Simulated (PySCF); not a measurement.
Lewis adducts of In(CH3)3. All species are isolated molecules in the gas phase. One relaxed conformer stands for each flexible species; it need not be the lowest. Strings in code marks are SMILES.

The charge on the central atom (Mulliken) from two functionals at the same geometries (B3LYP-D3(BJ)/def2-SVP), both in PySCF: PBE-D3(BJ)/def2-TZVP and ωB97X-D3(BJ)/def2-TZVP. 

```
species                                    PBE-D3(BJ)/def2-TZVP (e)  ωB97X-D3(BJ)/def2-TZVP (e)
-----------------------------------------  ------------------------  --------------------------
adduct with NH3                                                0.98                        0.88
adduct with O(CH3)2 ([In(CH3)3(O(CH3)2)])                      0.98                        0.89
adduct with CO                                                 0.82                        0.75
adduct with CH3OH                                              0.94                        0.86
```

Over these rows, drawn at random from the members with no instability flagged (it was tested for open shells, ions and some series alone), PBE minus ωB97X-D3(BJ): mean +0.09 e, from +0.08 e to +0.10 e.
